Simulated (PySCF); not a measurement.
Ionisation energy of No⁸⁷⁺ by level of theory

No⁸⁷⁺ [Ne] 3s2 3p3 (4S) → No⁸⁸⁺ [Ne] 3s2 3p2 (3P), as a difference of total energies. Computed with PySCF 2.14 in an even-tempered Gaussian basis (16 s from 35 bohr⁻², ratio 2.5; 13 p from 45 bohr⁻², ratio 2.5; 4 d from 170 bohr⁻², ratio 2.7; 4 f from 250 bohr⁻², ratio 2.7), with the spin-free X2C one-electron Hamiltonian (Gaussian nucleus). Correlated levels: outer shells: 1s2 frozen; virtual orbitals above 40 to 60 times the deepest correlated orbital energy dropped. The calculations carry no spin-orbit coupling.

```tsv
method	ionisation energy (eV)
UHF	13516.7
MP2 (outer shells)	13517.6
SCS-MP2 (outer shells)	13517.3
CCSD (outer shells)	13517.6
CCSD(T) (outer shells)	13517.6
```

Spin-orbit coupling is strong in these open shells (close to jj coupling). The scalar numbers leave it out and a first-order estimate fails, so it can dominate the gap to the real levels.

The ground level that NIST lists for one species does not belong to the high-spin term computed here, so part of any gap is the choice of state.

Breit and QED terms and the two-electron picture change are absent.

For comparison: 12980 ± 250 eV (theoretical estimate listed by NIST; NIST Atomic Spectra Database, ionization energies).
